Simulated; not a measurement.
A geometry optimisation was started from the structure below. CH7Si2 (intended: SMILES [SiH3][CH][SiH3]), positions of Si1 and C2 exchanged.

```xyz
10

Si     0.0752    -0.3587    -0.5397
C      1.6544     0.2120     0.2622
Si    -1.6849    -0.0656    -0.0136
H      2.7363    -0.7184    -0.0753
H      2.0169     1.5481    -0.2327
H      1.4939     0.2779     1.7151
H      0.1948    -0.9251    -1.4575
H     -2.4481    -1.3147    -0.1375
H     -2.3116     0.9367    -0.8894
H     -1.7270     0.4079     1.3683
```
Charge 0, spin multiplicity 2.

Question: Describe the outcome of relaxing it with PBE/def2-TZVP, unrestricted.

Answer: After 17 energy evaluations the energy has fallen by 8.52 eV and it rearranges, SMILES C[SiH][SiH3]. Against the start: Newly counted as bonds: C2–H4 (1.47 → 1.10 Å), C2–H5 (1.47 → 1.10 Å), C2–H6 (1.46 → 1.10 Å). The end point (C1): minimum.

Final geometry:
```xyz
10

Si     0.3421    -0.8357    -0.3390
C      1.7532     0.2773     0.2544
Si    -1.8176    -0.0600     0.1012
H      2.7226    -0.2198     0.1078
H      1.7670     1.2234    -0.3092
H      1.6451     0.5147     1.3216
H      0.5289    -1.2030    -1.7844
H     -2.8140    -1.0695    -0.3767
H     -2.1357     1.2540    -0.5541
H     -1.9915     0.1187     1.5783
```

The intended structure (SMILES [SiH3][CH][SiH3]) lies 0.69 eV higher at this level. At the end point <S²> = 0.75. Bonds are judged by distance (1.2 times the sum of covalent radii, 1.32 for bridging hydrogen, 1.5 where pieces are held stiffly; atoms across a flat four-ring of two O, N, S or halogen bridges, and doubly bridged s-block atoms, are not joined).
